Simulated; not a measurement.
`C#CCBCC` + H₂Se → `CCB[SeH]` + `C#CC`  (ligand exchange at a B–C bond)

Gas-phase electronic energies from the program, PBE0-D4/def2-TZVP geometries. CCSD(T)/CBS adds triple-zeta CCSD(T) − MP2 to the extrapolated MP2 energy (def2 sets, frozen cores). This one scheme is used for every species. Functionals use def2-TZVPP. B3LYP here is the variant with VWN-RPA as its local correlation; programs differ in this. For Se outer-core shells are correlated without core-valence functions, which leaves a few kJ/mol of doubt a bond. Scalar relativity is left out up to krypton. Each species was taken in one conformer, which may not be the lowest.

| level | ΔE (kcal/mol) | difference from CCSD(T)/CBS |
| --- | --- | --- |
| r2SCAN-D4 | -20.3 | 0.6 |
| B3LYP-D4 | -20.0 | 0.9 |
| ωB97M-V | -19.3 | 1.6 |
| B2PLYP | -21.2 | -0.3 |
| PBE | -21.4 | -0.5 |
| PBE0 | -21.1 | -0.2 |
| B3LYP | -21.3 | -0.4 |
| MP2/def2-TZVPP | -20.9 | 0.0 |
| SCS-MP2/def2-TZVPP | -20.9 | 0.0 |
| CCSD(T)/def2-TZVPP | -20.8 | 0.1 |
| HF/def2-QZVPP | -20.8 | 0.1 |
| MP2/def2-QZVPP | -20.9 | 0.0 |
| SCS-MP2/def2-QZVPP | -20.9 | 0.0 |
| HF/CBS(def2) | -20.8 | 0.1 |
| MP2/CBS(def2) | -21.1 | -0.2 |
| CCSD/CBS(def2) | -20.8 | 0.1 |
| CCSD(T)/CBS | -20.9 | 0 |

Largest T1 diagnostic among the species: 0.011.

The D4 term adds +1.2 kcal/mol with B3LYP and +0.8 kcal/mol with PBE0; it sums over pairs of atoms, weighted by their polarisabilities, and B3LYP, whose exchange is more repulsive, gets the larger term.

CCSD(T)/CBS has its own doubt, a few kJ/mol and more with outer-core shells, so smaller differences from it don't rank the levels.

Wall-clock times of runs on species here (3 to 15 atoms): PBE0-D4/def2-TZVPP single point (4 runs), 0.56 to 16 s each; r2SCAN-D4/def2-TZVPP single point (4 runs), 1.3 to 16 s each; PBE0-D4/def2-TZVP relaxation (4 runs), 3.7 s to 3.4 min each; CCSD(T)/def2-TZVPP single point (4 runs), 1.4 s to 20 min each. They ran on 2 to 4 threads of various AMD EPYC, Arm Neoverse and Intel Xeon processors. The hosts were shared with other jobs. The program was a development build.
